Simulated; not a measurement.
## Worked example: the step energy

An elementary step of C$_{2}$H$_{7}$BClF, singlet (C₂H₆BF ([CH3][B]([CH3])[F]) + HCl → C₂H₆BCl ([CH3][B]([CH3])[Cl]) + HF; B–F, H–Cl broken or loosened, B–Cl, F–H formed or tightened). “Start” and “end” are the PBE0-D4/def2-TZVP structures reached by relaxing down either side of its saddle point, with the molecules still in contact.

Basis: def2-TZVPP and def2-QZVPP; cores frozen in the correlated methods.

Energies in eV:

| quantity | end | start |
| --- | --- | --- |
| Hartree–Fock, triple zeta (X = 3) | -18057.32797 | -18057.99657 |
| Hartree–Fock, quadruple zeta (X = 4) | -18057.92894 | -18058.60311 |
| MP2 correlation, X = 3 | -25.02604 | -24.76608 |
| MP2 correlation, X = 4 | -27.05348 | -26.76047 |
| CCSD(T) correlation, X = 3 | -27.35613 | -27.17446 |

Question: Work out the step energy at the basis limit: extrapolate Hartree–Fock as E(X) = E∞ + A exp(−7.88 √X) and the MP2 correlation as E(X) = E∞ + B X^−2.97 (the exponents that Neese and Valeev fitted for def2-TZVPP and QZVPP), then add CCSD(T) − MP2 in triple zeta.

Answer: Each step is linear, so take the differences first (end − start): Hartree–Fock 0.66860 (X = 3) and 0.67417 (X = 4); MP2 correlation -0.25996 and -0.29301; CCSD(T) correlation -0.18167.
Two points give E∞ = E(4) + w [E(4) − E(3)], with w = 1/(exp(7.88 (2 − √3)) − 1) = 0.1377 for Hartree–Fock and w = 1/((4/3)^2.97 − 1) = 0.7407 for the correlation.
Hartree–Fock: 0.67417 + 0.1377 × 0.00557 = 0.6749 eV.
MP2 correlation: -0.29301 + 0.7407 × (-0.03305) = -0.3175 eV.
CCSD(T) − MP2: -0.18167 − (-0.25996) = 0.0783 eV.
Sum: 0.6749 + (-0.3175) + 0.0783 = 0.4357 eV, or 10.05 kcal/mol. Plain CCSD(T) in triple zeta gives 0.4869 eV, so the larger basis shifts the result by -0.0512 eV.

The T1 diagnostic stays at or below 0.011.

Labels in which every atom is bracketed show which atoms are joined, not bond orders.

For scale, one of the runs: CCSD(T)/def2-TZVPP, 264 basis functions, launched by `dft run in.yaml --threads 8 --pin off --events-out ev --progress --plain --max-ram 19148MiB`. Time: 22 s of wall clock on 8 CPU threads of an Intel Xeon 6975P-C; the host was shared. Peak host memory: 7.3 GiB.
